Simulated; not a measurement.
Candidate structures and what became of them. C2H8F2Si2, drawn as CC[SiH2][SiH](F)F. Multiplicity 1 throughout.

Atoms are numbered as in this geometry, which each start damages in one way:

```xyz
14

C     -2.2553     0.1241     0.0246
C     -0.8242     0.6410    -0.0302
Si     0.4006    -0.7724     0.0703
Si     2.4759     0.0454    -0.0150
F      2.6890     0.8815    -1.4636
F      3.5836    -1.2229     0.0719
H     -2.4526    -0.5592    -0.8289
H     -2.4353    -0.4155     0.9789
H     -2.9603     0.9797    -0.0366
H     -0.6622     1.1900    -0.9816
H     -0.6449     1.3332     0.8192
H      0.2118    -1.4978     1.3352
H      0.1885    -1.6880    -1.0604
H      2.6854     0.9611     1.1161
```
Charge 0, spin multiplicity 1.

Level of theory: B3LYP (VWN5)/def2-TZVP, restricted as run.

```tsv
	start	first stationary point	final structure	point group	ΔE (kcal/mol)
A	every atom displaced at random, sigma 0.30 A	minimum	same bonds	C1	0.0
B	every atom displaced at random, sigma 0.10 A	minimum	same bonds	C1	0.0
C	bond C1-C2 stretched by 0.9 A	minimum	same bonds	C1	0.0
D	all coordinates scaled by 1.20	minimum	same bonds	C1	0.0
E	all coordinates scaled by 0.85	minimum	same bonds	C1	0.0
F	positions of C2 and F6 exchanged	very flat minimum	complex of CH3FSi2 + CH4 + FH (closest contact C···H 1.9 Å), C.F.F[SiH]=C=[SiH2]	C1	107.7
```

ΔE is the electronic energy of the final structure above the lowest one found. Bonds are judged by distance (1.2 times the sum of covalent radii, 1.32 for bridging hydrogen, 1.5 where pieces are held stiffly; atoms across a flat four-ring of two O, N, S or halogen bridges, and doubly bridged s-block atoms, are not joined). A few starts can't show that the lowest structure is among them.
F: Distances between the pieces and their soft modes are only loosely converged.
